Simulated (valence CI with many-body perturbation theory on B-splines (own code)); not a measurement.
Values are calculated unless marked as measured or tabulated.
# Sensitivity of CI+MBPT for Lr⁶³⁺

Level of theory: configuration interaction combined with many-body perturbation theory (CI+MBPT): four valence electrons over a frozen Dirac-Fock core [Kr], radial functions for each j: 6 s, 6 p, 5 d, 5 f, 1 g, with the one-electron correlation potential Σ1 (screened to all orders), the two-electron term Σ2, the three-electron term Σ3, Breit, model QED; selected single and double excitations, second order for the rest, scaled by the run's own slope (own B-spline code, finite nucleus).

The last digits are not significant, and no measured levels were compared; by estimate large intervals hold to a few tenths of a per cent, small ones and those within an open d or f shell to about a per cent. The list stops below the first excitations out of the core. Only levels of the ground parity were solved; by the run's estimate the other parity begins above the list, which can be wrong where configurations are misplaced.

The reference run has the lowest level (4d3/2^4) J=0 and an ionisation energy of 4362.17 eV. Its largest variational space holds 8062 state functions.

Levels are named by their leading jj configuration (3d3/2^4 stands for four electrons in 3d with j = 3/2), which in mixed levels can hold well under half, so a name can repeat and another be missing. Letters in brackets count levels of one name in rising energy.

Changed runs:
A. highest l with Σ1, explicit Σ2 and valence Breit (higher l get mean screening factors) 3 → 2
B. scale of Σ1 1 → 0
C. box radius (bohr) 2.3333 → 1.79
D. start configuration 4d4 → 5d4 (bad on purpose)

Excitation energies of the reference run in cm⁻¹, and shifts in cm⁻¹:

| Level | Reference | A | B | C |
| --- | --- | --- | --- | --- |
| (4d3/2^3 4d5/2) J=1 | 791138 | -175 | -1929 | +0.2 |
| (4d3/2^3 4d5/2) J=4 | 854764 | +83 | -1936 | +0.2 |
| (4d3/2^3 4d5/2) J=2 | 874024 | +139 | -1945 | +0.3 |
| (4d3/2^3 4d5/2) J=3 | 888094 | +187 | -1947 | +0.3 |
| (4d3/2^2 4d5/2^2) J=2 [a] | 1623120 | -73 | -3847 | +0.3 |
| (4d3/2^2 4d5/2^2) J=0 | 1627300 | +86 | -3857 | +0.2 |
| (4d3/2^2 4d5/2^2) J=4 [a] | 1645270 | -23 | -3862 | +0.3 |
| (4d3/2^2 4d5/2^2) J=3 [a] | 1652820 | -27 | -3866 | +0.4 |
| (4d3/2^2 4d5/2^2) J=5 | 1672500 | +87 | -3862 | +0.4 |
| (4d3/2^2 4d5/2^2) J=6 | 1690510 | +147 | -3867 | +0.4 |
| (4d3/2^2 4d5/2^2) J=1 | 1699710 | +229 | -3872 | +0.4 |
| (4d3/2^2 4d5/2^2) J=3 [b] | 1709880 | +261 | -3863 | +0.4 |
| Ionisation energy (eV) | 4362.17 | -0.09 | -3.21 | +0.00073 |

Run D: It gave no result: the start configuration must fill the lowest shells above the core. The program said: "5d is not the lowest shell of its kind above the core".

Timing: 4 of the runs behind this took 22 to 32 s of wall time each, on one thread of Arm Neoverse V2. The hosts were shared with other jobs.
